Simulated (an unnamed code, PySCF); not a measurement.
Caution: the highest occupied level lies above zero, so the state may not be bound. Another site gives an ion 0.76 eV lower (`CO[C-]=O`) at the level frozen-core CCSD(T)/aug-cc-pVTZ // r2SCAN-D4/def2-TZVPD (unnamed code).

Delta-SCF ions had no search for a lower state. 

Z-matrix (Å, degrees):
```
O
C 1 1.3021
O 2 1.2290 1 128.39
H 2 1.1101 3 122.29 1 178.72
C 1 1.4854 2 121.34 4 -172.26
H 5 1.1009 1 106.12 2 -32.43
H 5 1.1031 6 107.68 1 107.93
```
Charge -1, spin multiplicity 1.

Q: Estimate the HOMO, vertical detachment energy (Delta-SCF) and total energy that PBE-D3(BJ)/def2-TZVPD // r2SCAN-D4/def2-TZVPD run with PySCF returns for this input.

A: 
- HOMO: 1.75 eV
- vertical detachment energy (Delta-SCF): 1.32 eV
- total energy: -228.2686 Ha
